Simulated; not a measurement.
In3.75+, configuration [Kr] 4d(up 5, down 4.25) (fractional occupations, a model configuration).

Method: scalar-relativistic Kohn-Sham, r2SCAN, spin-polarised, spherical densities, finite nucleus; meta-GGA in the generalised Kohn-Sham scheme; Fermi nuclear charge, rms radius 4.6156 fm; computed with a radial shooting solver on a logarithmic mesh with Libxc functionals.

Energy parts (eV):
part                       energy
total                 -159972.519
kinetic                166745.191
electron-nucleus      -384820.872
Hartree                 62425.185
exchange-correlation    -4322.024

Orbitals (lengths in bohr, moments of r in powers of bohr):
orbital  occ.  eigenvalue (eV)     <r^2>      <r^4>
1s up       1        -27850.45  0.001195  3.725e-06
1s down     1        -27850.45  0.001195  3.725e-06
2s up       1        -4222.850   0.01946  0.0006517
2s down     1        -4222.578   0.01946  0.0006516
2p up       3        -3791.807   0.01537  0.0004690
2p down     3        -3791.605   0.01537  0.0004690
3s up       1        -843.1494    0.1383    0.02926
3s down     1        -843.0880    0.1383    0.02925
3p up       3        -700.9476    0.1394    0.03116
3p down     3        -700.8554    0.1394    0.03114
3d up       5        -480.7023    0.1249    0.02899
3d down     5        -480.5002    0.1249    0.02897
4s up       1        -166.6874    0.8114     0.9773
4s down     1        -165.8322    0.8112     0.9773
4p up       3        -123.9630    0.9569      1.408
4p down     3        -123.0916    0.9572      1.411
4d up       5         -61.5578     1.453      3.657
4d down  4.25         -60.7177     1.462      3.714

The highest occupied level is 4d down at -60.718 eV. Summed over all electrons, <r^2> = 23.34 bohr^2, which gives a Langevin (diamagnetic) susceptibility term of -18.5 x 10^-6 cm^3/mol. The density falls to 0.001 e/bohr^3 at r = 2.83 bohr. The electron density at the nucleus is 1.794e+05 e/bohr^3 (large components only).

Time and hardware: the calculation behind this took 0.13 s of wall time on one thread (processor not recorded).
